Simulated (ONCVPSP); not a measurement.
Cutoff test, uranium, ONCV

- Element: uranium (U)
- Generator: ONCVPSP 4.0.1
- Type: optimised norm-conserving Vanderbilt (ONCV)
- Functional: PBE
- Relativity: scalar-relativistic
- Frozen core: [Xe] 4f14 5d10
- Valence charge: 14
- Reference configuration: 5f3 6s2 6p6 6d1 7s1.75 7p0.25
- Partial waves: 6s+7s: rc 2.10 bohr, ncon 4, nbas 7, qcut 4.7 1/bohr, 2 projectors; 6p+7p: rc 2.45 bohr, ncon 3, nbas 7, qcut 4.8 1/bohr, 2 projectors; 6d: rc 3.80 bohr, ncon 4, nbas 9, qcut 4.7 1/bohr, 1 projector; 5f: rc 1.85 bohr, ncon 4, nbas 9, qcut 9.7 1/bohr, 2 projectors, debl 3 Ha
- Local potential: polynomial inside 1.40 bohr (lpopt 3, dvloc0 1 Ha)
- Core correction: none

Problem. For each optimised wave give the share of its norm inside rc, the residual kinetic energy above qcut (Ha) and the cutoffs (Ha) for errors of 10, 1, 0.1 and 0.01 mHa per electron.

Solution.

```json
{"wave": "6s", "norm inside rc": "0.905", "residual KE": "4.0e-04", "10 mHa": "7.8", "1 mHa": "10.0", "0.1 mHa": "23.3", "0.01 mHa": "30.7"}
{"wave": "7s", "norm inside rc": "0.053", "residual KE": "2.2e-04", "10 mHa": "6.4", "1 mHa": "9.4", "0.1 mHa": "12.4", "0.01 mHa": "30.2"}
{"wave": "6p", "norm inside rc": "0.858", "residual KE": "7.4e-06", "10 mHa": "3.5", "1 mHa": "6.5", "0.1 mHa": "9.3", "0.01 mHa": "11.9"}
{"wave": "7p", "norm inside rc": "0.030", "residual KE": "2.3e-06", "10 mHa": "2.4", "1 mHa": "3.8", "0.1 mHa": "8.1", "0.01 mHa": "10.4"}
{"wave": "6d", "norm inside rc": "0.718", "residual KE": "5.2e-10", "10 mHa": "3.5", "1 mHa": "5.0", "0.1 mHa": "6.3", "0.01 mHa": "7.5"}
{"wave": "5f", "norm inside rc": "0.762", "residual KE": "5.3e-07", "10 mHa": "29.5", "1 mHa": "35.1", "0.1 mHa": "39.5", "0.01 mHa": "42.8"}
{"wave": "f projector 2", "norm inside rc": "0.171", "residual KE": "7.0e-06", "10 mHa": "31.9", "1 mHa": "37.8", "0.1 mHa": "42.4", "0.01 mHa": "47.4"}
```

The occupied waves need 35 Ha and 39 Ha for 1 and 0.1 mHa. Note: no bound ghost flagged; GHOST(+) flagged for s at 37.4 eV, p at 81.1 eV.

Timing: the ONCVPSP run behind this took 7.1 s of wall time on one thread (processor not recorded).
